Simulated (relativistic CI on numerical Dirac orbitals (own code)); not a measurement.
## Level scheme of No40+

Computed by Dirac-Coulomb-Breit CI, orbitals from a KLI potential per configuration, model QED (radiative potential, 1s self-energy scaled to tabulated hydrogen-like ionisation energies), unscaled Slater integrals (own radial code, finite nucleus).

CI space (outside the closed core [Kr]): 4d10.4f14.5s2, 4d10.4f14.5s.5p, 4d10.4f14.5s.5d, 4d10.4f14.5s.5f, 4d10.4f14.5p.5d, 4d10.4f14.5s.5g, 4d10.4f13.5s2.5p, 4d10.4f13.5s2.5d, 4d10.4f14.5s.6s, 4d10.4f14.5p.5g, 4d10.4f14.5d.5f, 4d10.4f14.5s.6p, 4d10.4f13.5s2.5f, 4d10.4f14.5s.6d, 4d9.4f14.5s2.5p, 4d10.4f13.5s2.6s, 4d10.4f14.5s.6f, 4d10.4f14.5p2, 4d10.4f13.5p3, 4d10.4f13.5p2.5d, 4d10.4f14.5d2, 4d10.4f13.5p.5d2, 4d10.4f13.5d3, 4d10.4f14.5f2, 4d10.4f13.5p.5f2, 4d10.4f13.5d.5f2, 4d10.4f14.5p.5f, 4d10.4f13.5p2.5f, 4d10.4f13.5p.5d.5f, 4d10.4f14.5g2, 4d10.4f13.5p.5g2, 4d10.4f13.5d.5g2, 4d10.4f14.5d.5g, 4d10.4f13.5p.5d.5g, 4d10.4f13.5d2.5g. Double excitations out of closed p, d and f shells are left out; levels of such configurations are missing from the list, as are those of other unlisted configurations, and high levels can miss mixing partners. These lack a partner that the ground configuration has and come out too high: 4d9.4f14.5s2.5p, 4d10.4f13.5s2.6s, 4d10.4f13.5s2.5f.

```tsv
No.	Configuration	Term	J	E (Ry)	%	jj configuration (%)
1	4d10.4f14.5s2	1S	0	0.0000	100	closed (100)
2	4d10.4f14.5s.5p	3P°	0	5.9016	100	5s 5p1/2 (100)
3	4d10.4f14.5s.5p	3P°	1	6.3736	72	5s 5p1/2 (100)
4	4d10.4f14.5p2	3P	0	13.3050	68	5p1/2^2 (99)
5	4d10.4f14.5s.5p	3P°	2	16.7134	100	5s 5p3/2 (100)
6	4d10.4f14.5s.5p	1P°	1	17.6316	72	5s 5p3/2 (99)
7	4d10.4f14.5p2	3P	1	23.6634	100	5p1/2 5p3/2 (100)
8	4d10.4f14.5p2	1D	2	23.7659	64	5p1/2 5p3/2 (97)
9	4d10.4f13.5s2.5p	3D	3	25.8781	56	4f7/2^7 5p1/2 (100)
10	4d10.4f13.5s2.5p	3G	4	25.9213	42	4f7/2^7 5p1/2 (100)
11	4d10.4f14.5s.5d	3D	1	27.1691	100	5s 5d3/2 (100)
12	4d10.4f14.5s.5d	3D	2	27.3608	64	5s 5d3/2 (84)
13	4d10.4f13.5s2.5p	3G	3	27.4603	75	4f5/2^5 4f7/2^8 5p1/2 (100)
14	4d10.4f13.5s2.5p	3F	2	27.6110	38	4f5/2^5 4f7/2^8 5p1/2 (88)
15	4d10.4f14.5s.5d	3D	3	29.1122	100	5s 5d5/2 (100)
16	4d10.4f14.5s.5d	1D	2	29.5296	71	5s 5d5/2 (95)
17	4d10.4f14.5p.5d	3F°	2	33.4640	75	5p1/2 5d3/2 (100)
18	4d10.4f14.5p.5d	3D°	1	34.3748	52	5p1/2 5d3/2 (100)
19	4d10.4f14.5p2	3P	2	34.5802	63	5p3/2^2 (99)
20	4d10.4f14.5p2	1S	0	35.0442	68	5p3/2^2 (100)
21	4d10.4f14.5p.5d	3P°	2	35.9012	48	5p1/2 5d5/2 (100)
22	4d10.4f14.5p.5d	3F°	3	35.9268	50	5p1/2 5d5/2 (98)
23	4d10.4f13.5s2.5p	3G	5	36.6764	100	4f7/2^7 5p3/2 (100)
24	4d10.4f13.5s2.5p	1D	2	36.7280	54	4f7/2^7 5p3/2 (99)
25	4d10.4f13.5s2.5p	1F	3	36.8356	43	4f7/2^7 5p3/2 (100)
26	4d10.4f13.5s2.5p	3F	4	36.9553	71	4f7/2^7 5p3/2 (100)
27	4d10.4f13.5s2.5p	3D	1	38.1542	100	4f5/2^5 4f7/2^8 5p3/2 (100)
28	4d10.4f13.5s2.5p	3G	4	38.3237	53	4f5/2^5 4f7/2^8 5p3/2 (100)
29	4d10.4f13.5s2.5p	3F	2	38.4246	54	4f5/2^5 4f7/2^8 5p3/2 (99)
30	4d10.4f13.5s2.5p	3F	3	38.5202	49	4f5/2^5 4f7/2^8 5p3/2 (100)
31	4d10.4f14.5s.5f	3F°	3	41.6249	65	5s 5f5/2 (95)
32	4d10.4f14.5s.5f	3F°	2	41.6553	99	5s 5f5/2 (99)
33	4d10.4f14.5s.5f	3F°	4	42.1160	99	5s 5f7/2 (99)
34	4d10.4f14.5s.5f	1F°	3	42.3231	62	5s 5f7/2 (96)
35	4d10.4f14.5p.5d	3D°	2	44.5882	50	5p3/2 5d3/2 (98)
36	4d10.4f14.5p.5d	3P°	0	44.7400	100	5p3/2 5d3/2 (100)
37	4d10.4f14.5p.5d	3P°	1	44.8285	60	5p3/2 5d3/2 (99)
38	4d10.4f14.5p.5d	3F°	3	44.9701	46	5p3/2 5d3/2 (90)
39	4d10.4f14.5p.5d	3F°	4	46.1412	99	5p3/2 5d5/2 (99)
40	4d10.4f14.5p.5d	3P°	2	46.4781	46	5p3/2 5d5/2 (99)
41	4d10.4f13.5s2.5d	3P°	2	47.0179	63	4f7/2^7 5d3/2 (98)
42	4d10.4f14.5p.5d	3D°	3	47.1820	56	5p3/2 5d5/2 (94)
43	4d10.4f13.5s2.5d	3H°	5	47.2137	50	4f7/2^7 5d3/2 (99)
44	4d10.4f14.5p.5d	1P°	1	47.2906	65	5p3/2 5d5/2 (99)
45	4d10.4f13.5s2.5d	3F°	3	47.3271	42	4f7/2^7 5d3/2 (99)
46	4d10.4f13.5s2.5d	3G°	4	47.4188	45	4f7/2^7 5d3/2 (99)
47	4d10.4f14.5p.5f	3G	3	47.9983	73	5p1/2 5f5/2 (99)
48	4d10.4f14.5s.6s	3S	1	48.1981	100	5s 6s (100)
49	4d10.4f14.5p.5f	3F	2	48.3539	47	5p1/2 5f5/2 (99)
50	4d10.4f14.5s.6s	1S	0	48.5475	100	5s 6s (100)
51	4d10.4f14.5p.5f	3G	4	48.6969	42	5p1/2 5f7/2 (98)
52	4d10.4f14.5p.5f	3D	3	48.7190	53	5p1/2 5f7/2 (100)
53	4d10.4f13.5s2.5d	3H°	4	48.7754	85	4f5/2^5 4f7/2^8 5d3/2 (99)
54	4d10.4f13.5s2.5d	3P°	1	48.7800	49	4f5/2^5 4f7/2^8 5d3/2 (79)
55	4d10.4f13.5s2.5d	3F°	2	48.8619	59	4f5/2^5 4f7/2^8 5d3/2 (98)
56	4d10.4f13.5s2.5d	3G°	3	49.0441	71	4f5/2^5 4f7/2^8 5d3/2 (98)
57	4d10.4f13.5s2.5d	3H°	6	49.1124	100	4f7/2^7 5d5/2 (100)
58	4d10.4f13.5s2.5d	1D°	2	49.1439	62	4f7/2^7 5d5/2 (97)
59	4d10.4f13.5s2.5d	3F°	4	49.3388	62	4f7/2^7 5d5/2 (99)
60	4d10.4f13.5s2.5d	1F°	3	49.3418	49	4f7/2^7 5d5/2 (98)
61	4d10.4f13.5s2.5d	3G°	5	49.3895	82	4f7/2^7 5d5/2 (99)
62	4d10.4f13.5s2.5d	1P°	1	49.4257	88	4f7/2^7 5d5/2 (78)
63	4f13.5p3(2P°)	3G	5	50.3700	52	4f7/2^7 5p3/2 (99)
64	4f13.5p3(2P°)	3D	2	50.4239	31	4f7/2^7 5p3/2 (99)
65	4d10.4f13.5s2.5d	3P°	0	50.4602	99	4f5/2^5 4f7/2^8 5d5/2 (99)
66	4f13.5p3(4S°)	3F	3	50.5192	35	4f7/2^7 5p3/2 (99)
67	4f13.5p3(2P°)	3F	4	50.6415	50	4f7/2^7 5p3/2 (99)
68	4d10.4f13.5s2.5d	3D°	1	50.6760	54	4f5/2^5 4f7/2^8 5d5/2 (98)
69	4d10.4f13.5s2.5d	3H°	5	50.7590	50	4f5/2^5 4f7/2^8 5d5/2 (99)
70	4d10.4f13.5s2.5d	3D°	2	50.8195	50	4f5/2^5 4f7/2^8 5d5/2 (99)
```

Energies count from the lowest computed level; ° marks odd parity. Percentages are summed over parent terms; the parents shown are those of the largest component, closed shells are left out there. Filled j subshells are mostly left out of the jj labels.

The mean weight of the leading LS term, summed over parents, in these 70 levels is 67 %, and that of the leading jj configuration (from the same eigenvectors) 98 %, so jj coupling describes them better and the LS labels are nominal.

At this charge energies of transitions that change n are usually good to better than 1 %, and those within a shell (Δn = 0) to a few per cent.

LS names give the leading component of a level, which can be under half, so a name can repeat, a term be missing and a line seem to break the LS rules.

Run time: the run behind this took 15 s of wall time on one thread of Arm Neoverse V2. The host was shared, so the time is rough.
